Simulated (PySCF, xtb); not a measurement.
C2H5ClSe, SMILES CC[Se]Cl. Other conformers were not sampled.

Harmonic wavenumbers (cm⁻¹) from GFN2-xTB (xtb 6.7.1) at its own minimum, in rising order: 73, 151, 230, 276, 384, 529, 749, 979, 1001, 1070, 1211, 1221, 1400, 1425, 1483, 1489, 2963, 2977, 3024, 3035, 3038.

What does ωB97X-D3(BJ)/def2-SVP run with PySCF give at its own minimum? (Estimate from the structure and the level; the computed values follow.)

100, 170, 265, 313, 425, 595, 747, 985, 1026, 1090, 1261, 1287, 1406, 1445, 1472, 1487, 3070, 3089, 3161, 3166, 3183. Paired by order, the mean absolute difference is 51 cm⁻¹ and the zero-point energies are 41.0 and 42.5 kcal/mol.
